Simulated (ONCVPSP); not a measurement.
**Np, ONCV: configuration errors across variants**

Np (Z = 93), optimised norm-conserving Vanderbilt (ONCV), made with ONCVPSP 4.0.1 (LDA (Perdew-Wang 92), fully relativistic). Core [Xe] 4f14 5d10, reference 5f4 6s2 6p6 6d1 7s2. Waves: 6s+7s: rc 2.45 bohr, ncon 4, nbas 7, qcut 6 1/bohr, 3 projectors, debl 1.2 Ha; 6p: rc 2.45 bohr, ncon 4, nbas 8, qcut 5.2 1/bohr, 2 projectors, debl 1.6 Ha; 6d: rc 3.35 bohr, ncon 4, nbas 8, qcut 4 1/bohr, 3 projectors, debl 3.4 Ha; 5f: rc 1.40 bohr, ncon 4, nbas 9, qcut 14.4 1/bohr, 3 projectors, debl 2.7 Ha. Local part: polynomial inside 1.00 bohr (lpopt 5, dvloc0 1 Ha). Core correction: none.

Open shells are filled in proportion to 2j + 1.

All-electron excitation energies from the reference (eV): (1) 5f4 6s2 6p6 6d1 7s1 7.047; (2) 5f4 6s2 6p6 6d1 7s0 19.595; (3) 5f4 6s2 6p5 6d1 7s2 29.501.

3 further variants failed, have other tests or too few solved ones, and are left out.

A true bound ghost makes a file unfit for plane-wave use even where its test errors are small: the radial tests pick states by their node count and pass the ghost by.

Errors AE − PS in meV (a dash: test not solved or not reliable):

```tsv
change	(1)	(2)	(3)	bound ghosts	GHOST(+) flags above zero
base	0.0	-0.3	-8.9	s, p3/2, p1/2	d5/2, d3/2
f: qcut 8.9	-0.1	-0.4	-8.2	s, p3/2, p1/2	d5/2, d3/2
f: qcut 10.2	0.0	-0.4	-8.4	s, p3/2, p1/2	d5/2, d3/2
f: qcut 12.8	0.0	-0.3	-8.8	s, p3/2, p1/2	d5/2, d3/2
```

Give the same row for: f: qcut 16.2.

0.0, -0.3, -8.8; bound ghosts: s, p3/2, p1/2; GHOST(+) flags above zero: d5/2, d3/2.

Cost: 5 timed runs behind this needed 13 s of wall time each, on one thread (processor not recorded).
